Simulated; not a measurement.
Spin states of TiS, started linear. Each multiplicity (1, 3, 5) was relaxed separately from this start (or a copy with other small noise):

```xyz
2

Ti     0.0043    -0.0548    -1.1830
S     -0.0043     0.0548     1.1830
```

Charge 0. Energies are electronic, without zero-point terms. Only these multiplicities were tried. The multiplicity alone is fixed; the spatial state is the one that the search reached.

Results with r2SCAN/def2-TZVP (unrestricted):

```
state                          ΔE (kcal/mol)  <S²>  point group     bonding  Hessian
-----------------------------  -------------  ----  -----------  ----------  -------
broken-symmetry M_S = 0 state           10.2  0.99          C∞v  same bonds  minimum
triplet                                  0.0  2.06          C∞v  same bonds  minimum
quintet                                 42.6  6.02          C∞v  same bonds  minimum
```

- broken-symmetry M_S = 0 state: Distances (Å): Ti1–S2 2.061.
- triplet: Bond lengths (Å): Ti1–S2 2.076.
- quintet: Bonds (Å): Ti1–S2 2.356.

broken-symmetry M_S = 0 state: With <S²> = 0.99, this M_S = 0 solution mixes singlet and triplet and is not a pure singlet.
